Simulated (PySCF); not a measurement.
## How methods differ on the ionisation energy of Db⁶⁶⁺

Db⁶⁶⁺ [Kr] 4d3 (4F) → Db⁶⁷⁺ [Kr] 4d2 (3F), as a difference of total energies. All numbers are calculated (PySCF 2.14, scalar relativity by spin-free X2C-1e, in an even-tempered Gaussian basis (17 s from 11 bohr⁻², ratio 2.5; 14 p from 14 bohr⁻², ratio 2.5; 8 d from 14 bohr⁻², ratio 2.5; 4 f from 61 bohr⁻², ratio 2.7; 3 g from 91 bohr⁻², ratio 2.7)). Correlated levels: outer shells: [Ar] 3d10 frozen; virtual orbitals above 40 to 60 times the deepest correlated orbital energy dropped. The calculations carry no spin-orbit coupling.

```json
{"method": "UHF", "ionisation energy (eV)": "4650.3"}
{"method": "LDA", "ionisation energy (eV)": "4651.7"}
{"method": "PBE", "ionisation energy (eV)": "4651.9"}
{"method": "PBE0", "ionisation energy (eV)": "4652.0"}
{"method": "r2SCAN", "ionisation energy (eV)": "4652.6"}
{"method": "TPSSh", "ionisation energy (eV)": "4651.5"}
{"method": "r2SCANh", "ionisation energy (eV)": "4652.6"}
{"method": "MP2 (outer shells)", "ionisation energy (eV)": "4650.1"}
{"method": "SCS-MP2 (outer shells)", "ionisation energy (eV)": "4650.0"}
```

Spin-orbit coupling is strong in these open shells (close to jj coupling). The scalar numbers leave it out and a first-order estimate fails, so it can dominate the gap to the real levels.

Breit and QED terms and the two-electron picture change are absent.

For comparison: 4710 ± 40 eV (theoretical estimate listed by NIST; NIST Atomic Spectra Database, ionization energies).
